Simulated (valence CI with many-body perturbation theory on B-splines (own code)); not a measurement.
# E1 transitions of Bh¹⁰¹⁺

Method: relativistic CI+MBPT: four valence electrons over a frozen Dirac-Fock core [He], a basis of 11 s, 11 p, 9 d, 7 f, 5 g, 2 h, 1 i functions for each j, with the one-electron correlation potential Σ1, the two-electron term Σ2, the three-electron term Σ3, Breit, model QED; selected CI, second order for the rest (own B-spline code, finite nucleus).

The last digits are not significant, and no measured levels were compared; by estimate large intervals hold to a few tenths of a per cent, small ones and those within an open d or f shell to about a per cent. Among the levels kept, up to 280 cm⁻¹ of a level comes from second order outside the variational space, and about a tenth of that is noise between levels of different J, which matters for small intervals.

Lines 1 to 50 of 235 in falling wavelength, among levels below 35743 eV, chosen from the strongest by gf and those to the six lowest levels. Wavelengths and rates use the calculated energies. Electric multipoles are in the length gauge, E1 and E2 with the static RPA response of the core. Weak lines are less certain than strong ones. Lines between different terms over intervals too small for the method are left out, as are lines whose strength nearly cancels. The highest levels of a list are the least certain.

Levels are named by their leading jj configuration (3d3/2^4 stands for four electrons in 3d with j = 3/2), which in mixed levels can hold well under half, so a name can repeat and another be missing. Letters in brackets count levels of one name in rising energy.

| λ vac (Å) | Upper | Lower | A (s⁻¹) | S (a.u.) with core polarisation | S without |
| --- | --- | --- | --- | --- | --- |
| 218.0 | (2s^2 2p1/2 4p1/2) J=1 | (2s^2 2p1/2 4s) J=1 | 1.55e+09 | 2.37e-02 | 2.37e-02 |
| 207.1 | (2s^2 2p1/2 4p1/2) J=1 | (2s^2 2p1/2 4s) J=0 | 9.01e+08 | 1.19e-02 | 1.19e-02 |
| 142.0 | (2s 2p1/2^2 3p1/2) J=1 | (2s 2p1/2^2 3s) J=0 | 6.78e+08 | 2.87e-03 | 2.87e-03 |
| 140.6 | (2s^2 2p1/2 4p1/2) J=0 | (2s^2 2p1/2 4s) J=1 | 8.94e+09 | 1.23e-02 | 1.23e-02 |
| 136.3 | (2s 2p1/2^2 3d3/2) J=1 | (2s 2p1/2^2 3p3/2) J=1 | 3.76e+08 | 1.41e-03 | 1.41e-03 |
| 133.1 | (2s 2p1/2^2 3d3/2) J=2 | (2s 2p1/2^2 3p3/2) J=1 | 4.00e+07 | 2.33e-04 | 2.33e-04 |
| 124.7 | (2s^2 2p1/2 3d3/2) J=2 | (2s^2 2p1/2 3p3/2) J=1 | 5.86e+07 | 2.80e-04 | 2.80e-04 |
| 121.0 | (2s^2 2p1/2 3d3/2) J=2 | (2s^2 2p1/2 3p3/2) J=2 | 5.55e+08 | 2.43e-03 | 2.43e-03 |
| 116.4 | (2s 2p1/2^2 3d3/2) J=1 | (2s 2p1/2^2 3p3/2) J=2 | 1.14e+08 | 2.66e-04 | 2.66e-04 |
| 114.1 | (2s 2p1/2^2 3d3/2) J=2 | (2s 2p1/2^2 3p3/2) J=2 | 7.03e+08 | 2.58e-03 | 2.58e-03 |
| 97.48 | (2s^2 2p1/2 3d3/2) J=1 | (2s^2 2p1/2 3p3/2) J=1 | 9.76e+08 | 1.34e-03 | 1.34e-03 |
| 95.19 | (2s^2 2p1/2 3d3/2) J=1 | (2s^2 2p1/2 3p3/2) J=2 | 1.68e+08 | 2.14e-04 | 2.14e-04 |
| 85.40 | (2s^2 2p1/2 3p1/2) J=1 | (2s^2 2p1/2 3s) J=1 | 6.65e+09 | 6.13e-03 | 6.13e-03 |
| 84.16 | (2s^2 2p1/2 3p1/2) J=1 | (2s^2 2p1/2 3s) J=0 | 3.52e+09 | 3.10e-03 | 3.10e-03 |
| 74.23 | (2s 2p1/2^2 3p1/2) J=1 | (2s 2p1/2^2 3s) J=1 | 1.10e+10 | 6.67e-03 | 6.67e-03 |
| 72.47 | (2s^2 2p3/2 3p1/2) J=2 | (2s^2 2p3/2 3s) J=1 | 8.48e+09 | 7.97e-03 | 7.97e-03 |
| 71.71 | (2s^2 2p3/2 3p1/2) J=1 | (2s^2 2p3/2 3s) J=1 | 3.07e+09 | 1.68e-03 | 1.68e-03 |
| 71.21 | (2s 2p1/2^2 3p1/2) J=0 | (2s 2p1/2^2 3s) J=1 | 1.82e+10 | 3.24e-03 | 3.24e-03 |
| 66.29 | (2s^2 2p3/2 3p1/2) J=2 | (2s^2 2p3/2 3s) J=2 | 1.09e+10 | 7.87e-03 | 7.87e-03 |
| 65.66 | (2s^2 2p3/2 3p1/2) J=1 | (2s^2 2p3/2 3s) J=2 | 1.86e+10 | 7.78e-03 | 7.79e-03 |
| 49.04 | (2s^2 2p1/2 3p1/2) J=0 | (2s^2 2p1/2 3s) J=1 | 6.07e+10 | 3.53e-03 | 3.53e-03 |
| 30.02 | (2s 2p1/2 2p3/2^2) J=2 [a] | (2s^2 2p3/2^2) J=2 | 5.20e+09 | 3.47e-04 | 3.48e-04 |
| 28.66 | (2s 2p1/2^2 3p1/2) J=1 | (2s^2 2p1/2 3p1/2) J=0 | 1.69e+10 | 5.88e-04 | 5.88e-04 |
| 27.39 | (2s 2p1/2 2p3/2^2) J=3 | (2s^2 2p3/2^2) J=2 | 2.24e+10 | 1.59e-03 | 1.59e-03 |
| 25.42 | (2p1/2 2p3/2^3) J=1 | (2s 2p3/2^3) J=1 | 8.79e+09 | 2.14e-04 | 2.14e-04 |
| 24.89 | (2s 2p1/2^2 3d3/2) J=1 | (2s^2 2p1/2 3d3/2) J=1 | 6.00e+09 | 1.37e-04 | 1.37e-04 |
| 24.85 | (2p1/2 2p3/2^3) J=2 | (2s 2p3/2^3) J=1 | 2.81e+10 | 1.06e-03 | 1.06e-03 |
| 24.78 | (2s 2p1/2^2 3d3/2) J=2 | (2s^2 2p1/2 3d3/2) J=1 | 2.79e+10 | 1.05e-03 | 1.05e-03 |
| 24.31 | (2s 2p1/2^2 3d5/2) J=3 | (2s^2 2p1/2 3d5/2) J=2 | 6.35e+10 | 3.15e-03 | 3.16e-03 |
| 24.30 | (2s 2p1/2^2 3d5/2) J=3 | (2s^2 2p1/2 3d5/2) J=3 | 2.51e+10 | 1.24e-03 | 1.25e-03 |
| 23.91 | (2s 2p1/2^2 3s) J=1 | (2s^2 2p1/2 3s) J=1 | 3.66e+10 | 7.42e-04 | 7.43e-04 |
| 23.90 | (2s 2p1/2^2 3p3/2) J=2 | (2s^2 2p1/2 3p3/2) J=1 | 1.16e+10 | 3.92e-04 | 3.93e-04 |
| 23.82 | (2s 2p1/2^2 3s) J=1 | (2s^2 2p1/2 3s) J=0 | 1.01e+10 | 2.02e-04 | 2.02e-04 |
| 23.76 | (2s 2p1/2^2 3p3/2) J=2 | (2s^2 2p1/2 3p3/2) J=2 | 2.19e+10 | 7.24e-04 | 7.26e-04 |
| 23.63 | (2s 2p1/2 2p3/2^2) J=1 [b] | (2s^2 2p3/2^2) J=0 | 3.35e+10 | 6.54e-04 | 6.55e-04 |
| 23.58 | (2s 2p1/2^2 3d3/2) J=1 | (2s^2 2p1/2 3d3/2) J=2 | 5.54e+10 | 1.08e-03 | 1.08e-03 |
| 23.48 | (2s 2p1/2^2 3d3/2) J=2 | (2s^2 2p1/2 3d3/2) J=2 | 3.03e+10 | 9.68e-04 | 9.70e-04 |
| 23.24 | (2s 2p1/2^2 3d5/2) J=2 | (2s^2 2p1/2 3d5/2) J=2 | 8.26e+09 | 2.56e-04 | 2.56e-04 |
| 23.22 | (2s 2p1/2^2 3d5/2) J=2 | (2s^2 2p1/2 3d5/2) J=3 | 5.61e+10 | 1.73e-03 | 1.73e-03 |
| 23.20 | (2s 2p1/2^2 3p3/2) J=1 | (2s^2 2p1/2 3p3/2) J=1 | 1.09e+10 | 2.01e-04 | 2.02e-04 |
| 23.07 | (2s 2p1/2^2 3p3/2) J=1 | (2s^2 2p1/2 3p3/2) J=2 | 5.60e+10 | 1.02e-03 | 1.02e-03 |
| 23.03 | (2s 2p1/2^2 2p3/2) J=2 | (2s^2 2p1/2 2p3/2) J=2 | 3.34e+10 | 1.01e-03 | 1.01e-03 |
| 22.95 | (2s 2p1/2^2 3p1/2) J=1 | (2s^2 2p1/2 3p1/2) J=1 | 4.14e+10 | 7.42e-04 | 7.43e-04 |
| 22.65 | (2s 2p1/2^2 3p1/2) J=0 | (2s^2 2p1/2 3p1/2) J=1 | 1.02e+11 | 5.87e-04 | 5.88e-04 |
| 22.56 | (2s 2p1/2^2 2p3/2) J=2 | (2s^2 2p1/2 2p3/2) J=1 | 3.68e+10 | 1.04e-03 | 1.04e-03 |
| 21.58 | (2p1/2^2 2p3/2^2) J=2 | (2s 2p1/2 2p3/2^2) J=1 [b] | 1.41e+09 | 3.50e-05 | 3.50e-05 |
| 21.35 | (2p1/2^2 2p3/2^2) J=2 | (2s 2p1/2 2p3/2^2) J=1 [a] | 4.06e+10 | 9.73e-04 | 9.75e-04 |
| 21.29 | (2p1/2^2 2p3/2^2) J=2 | (2s 2p1/2 2p3/2^2) J=2 [b] | 4.70e+10 | 1.12e-03 | 1.12e-03 |
| 20.73 | (2s 2p1/2^2 3s) J=0 | (2s^2 2p1/2 3s) J=1 | 4.40e+10 | 1.94e-04 | 1.94e-04 |
| 19.73 | (2s 2p1/2 2p3/2^2) J=2 [b] | (2s^2 2p3/2^2) J=2 | 4.06e+10 | 7.70e-04 | 7.71e-04 |

The run behind this needed 2.7 min on one thread of Arm Neoverse V2. The host was shared with other jobs.
